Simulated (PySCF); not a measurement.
Isomers of C5H9N3Si, one GFN2-xTB conformer each. Single-point energies are computed at PBE0/pcSseg-1 (PySCF, gas phase, no added dispersion term), electronic only.

Question: Rank them by PBE0/pcSseg-1 energy, lowest first (kJ/mol).
A. `[CH3:1][NH:2][SiH2:3][c:4]1[cH:5][n:6][cH:7][cH:8][n:9]1` with C1–N2–Si3–C4 177°, N2–Si3–C4–C5 -56°
B. `[CH3:1][NH:2][SiH2:3][c:4]1[cH:5][cH:6][cH:7][n:8][n:9]1` with C1–N2–Si3–C4 56°, N2–Si3–C4–C5 40°
C. `[CH3:1][NH:2][SiH2:3][c:4]1[n:5][cH:6][cH:7][cH:8][n:9]1` with C1–N2–Si3–C4 176°, N2–Si3–C4–N5 -14°
D. `[SiH3:1][c:2]1[cH:3][n:4][n:5][n:6]1[CH:7]1[CH2:8][CH2:9]1` with N5–N6–C7–C8 -15°
E. `[SiH3:1][n:2]1[n:3][n:4][cH:5][c:6]1[CH:7]1[CH2:8][CH2:9]1` with C5–C6–C7–C8 35°

Answer: C (0.0), A (22.4), B (96.6), E (153.5), D (194.4).

As drawn, the lowest has an N–H bond, which the highest lacks; the highest has a three-membered ring and an N–N linkage, which the lowest lacks. GFN2-xTB itself gives, in the same order: 0.0, 20.6, 82.8, 23.8, 97.1. Both levels put the same isomer lowest; measured from each level's own lowest isomer, the values differ by up to 129.7 kJ/mol ([SiH3]n1nncc1C1CC1: 23.8 against 153.5).

Q: Which frontier levels, dipoles and rotational constants go with these structures?

A: 
```json
{"SMILES": "CN[SiH2]c1ncccn1", "HOMO (eV, PBE0/pcSseg-1)": "-6.44", "LUMO (eV)": "-1.23", "dipole (D)": "2.45", "A, B, C (MHz)": "3910, 774.8, 656.8"}
{"SMILES": "CN[SiH2]c1cnccn1", "HOMO (eV, PBE0/pcSseg-1)": "-6.85", "LUMO (eV)": "-1.47", "dipole (D)": "1.22", "A, B, C (MHz)": "3881, 726.3, 655.0"}
{"SMILES": "CN[SiH2]c1cccnn1", "HOMO (eV, PBE0/pcSseg-1)": "-6.51", "LUMO (eV)": "-1.34", "dipole (D)": "4.30", "A, B, C (MHz)": "2888, 880.3, 773.4"}
{"SMILES": "[SiH3]n1nncc1C1CC1", "HOMO (eV, PBE0/pcSseg-1)": "-6.95", "LUMO (eV)": "-0.09", "dipole (D)": "4.94", "A, B, C (MHz)": "2113, 1158, 801.8"}
{"SMILES": "[SiH3]c1cnnn1C1CC1", "HOMO (eV, PBE0/pcSseg-1)": "-7.48", "LUMO (eV)": "-0.51", "dipole (D)": "4.17", "A, B, C (MHz)": "2000, 1227, 815.0"}
```

Time and hardware: 5 timed runs behind this (PBE0/pcSseg-1 NMR shielding; inputs of 18 atoms) needed 31 s to 2.7 min of wall time each (median 69 s), on one thread of various Arm Neoverse processors (where recorded). Some hosts were shared, so the times are rough.
